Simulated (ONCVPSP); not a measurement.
Plane-wave convergence, ONCV potential for niobium

niobium (Nb), optimised norm-conserving Vanderbilt (ONCV), made with ONCVPSP 4.0.1 (PBE, scalar-relativistic). Core [Ar] 3d10, reference 4s2 4p6 4d4 5s0.75 5p0.25. Waves: 4s+5s: rc 1.80 bohr, ncon 3, nbas 8, qcut 8.4 1/bohr, 2 projectors; 4p+5p: rc 1.80 bohr, ncon 4, nbas 7, qcut 9.4 1/bohr, 3 projectors, debl 3.5 Ha; 4d: rc 2.40 bohr, ncon 5, nbas 9, qcut 5.4 1/bohr, 1 projector. Local part: polynomial inside 1.30 bohr (lpopt 4, dvloc0 1 Ha). Core correction: Teter function, fcfact 2.5, rcfact 1.05.

Problem. For each optimised wave give the share of its norm inside rc, the residual kinetic energy above qcut (Ha) and the cutoffs (Ha) for errors of 10, 1, 0.1 and 0.01 mHa per electron.

Solution.

```json
{"wave": "4s", "norm inside rc": "0.931", "residual KE": "2.4e-08", "10 mHa": "15.9", "1 mHa": "21.0", "0.1 mHa": "25.1", "0.01 mHa": "28.3"}
{"wave": "5s", "norm inside rc": "0.047", "residual KE": "6.2e-09", "10 mHa": "11.2", "1 mHa": "17.8", "0.1 mHa": "22.6", "0.01 mHa": "26.7"}
{"wave": "4p", "norm inside rc": "0.857", "residual KE": "4.1e-08", "10 mHa": "9.5", "1 mHa": "22.6", "0.1 mHa": "28.9", "0.01 mHa": "34.0"}
{"wave": "5p", "norm inside rc": "0.020", "residual KE": "1.7e-09", "10 mHa": "5.1", "1 mHa": "8.5", "0.1 mHa": "22.0", "0.01 mHa": "28.8"}
{"wave": "p projector 3", "norm inside rc": "0.106", "residual KE": "1.1e-07", "10 mHa": "10.0", "1 mHa": "25.6", "0.1 mHa": "32.3", "0.01 mHa": "37.2"}
{"wave": "4d", "norm inside rc": "0.666", "residual KE": "1.4e-04", "10 mHa": "9.8", "1 mHa": "12.5", "0.1 mHa": "15.2", "0.01 mHa": "46.1"}
```

The occupied waves need 23 Ha and 29 Ha for 1 and 0.1 mHa. 1 of 4 tests not solved or not reliable.

The ONCVPSP run behind this took 3.1 s of wall time on one thread (processor not recorded).
